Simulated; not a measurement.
Reactions of `C#CC([SiH3])[SiH3]`.

Computed with an electronic-structure code on PBE0-D4/def2-TZVP structures; ΔE is electronic, products minus reactants. CCSD(T)/CBS adds triple-zeta CCSD(T) − MP2 to the extrapolated MP2 energy (def2 sets, frozen cores). This one scheme is used for every species, atoms too. Functionals use def2-TZVPP. B3LYP here is the variant with VWN-RPA as its local correlation; programs differ in this. Open shells (•) are unrestricted, without spin–orbit coupling. Spin–orbit coupling would lower the free atoms: a little for C, Si. Elements past krypton have def2 core potentials. Bonds to As, Ge, I, In are less sure, by a few kJ/mol each and by 10 to 20 or more in all where they break to atoms, as the def2 sets lack core-valence functions. Scalar relativity is left out up to krypton. Each species was taken in one conformer, which may not be the lowest.

| reaction | CCSD(T)/CBS(def2) (kcal/mol) |
| --- | --- |
| `C#CC([SiH3])[SiH3]` + HI → `[SiH3]C([SiH3])I` + `C#C` | 3.7 |
| `C#CC([SiH3])[SiH3]` + `[AsH3]` → `[SiH3][AsH2]` + `C#CC[SiH3]` | -6.0 |
| `C#CC([SiH3])[SiH3]` + `OBS` → `OBS[SiH3]` + `C#CC[SiH3]` | -11.0 |
| `C#CC([SiH3])[SiH3]` + `O[SiH2]S` → `[SiH3]O[SiH2]S` + `C#CC[SiH3]` | -23.4 |
| `C#CC([SiH3])[SiH3]` → 3 C• + 8 H• + 2 Si• | 1124.7 |
| `C#CC([SiH3])[SiH3]` + `[SiH3][NH][GeH3]` → `[SiH3][SiH2][NH][GeH3]` + `C#CC[SiH3]` | 1.7 |
| `C#CC([SiH3])[SiH3]` + `[OH][In]([F])[SH]` → `[F][In]([SH])[O][SiH3]` + `C#CC[SiH3]` | -22.7 |
| `C#CC([SiH3])[SiH3]` → `C#CC[SiH3]` + `[SiH2]` | ? |
| `C#CC([SiH3])[SiH3]` + H₂ → `C#CC[SiH3]` + SiH₄ | ? |
| `C#CC([SiH3])[SiH3]` + BH₃ → `BC([SiH3])C#C` + SiH₄ | ? |

Problem. Fill in the missing values. (Best estimate.)

Solution. The program gave: `C#CC([SiH3])[SiH3]` → `C#CC[SiH3]` + `[SiH2]`: +57.6 kcal/mol; `C#CC([SiH3])[SiH3]` + H₂ → `C#CC[SiH3]` + SiH₄: -3.6 kcal/mol; `C#CC([SiH3])[SiH3]` + BH₃ → `BC([SiH3])C#C` + SiH₄: -5.3 kcal/mol.

Largest T1 diagnostic: 0.016, for `[OH][In]([F])[SH]`.

Wall times of runs on species here (2 to 13 atoms): PBE0-D4/def2-TZVPP single point (20 runs), 0.05 to 6.5 s each on 2 to 4 threads; PBE0-D4/def2-TZVP relaxation (20 runs), 0.15 to 94 s each on 2 to 4 threads; CCSD(T)/def2-TZVPP single point (20 runs), 0.1 s to 7.3 min each on 2 to 4 threads, plus one NVIDIA H100 GPU for one of the runs; PBE0-D4/def2-TZVP vibrational analysis (16 runs), 0.15 s to 4.4 min each on 2 to 4 threads. They ran on various AMD EPYC, Arm Neoverse and Intel Xeon processors (where recorded). Some hosts and some GPUs were shared, and the program was a development build.
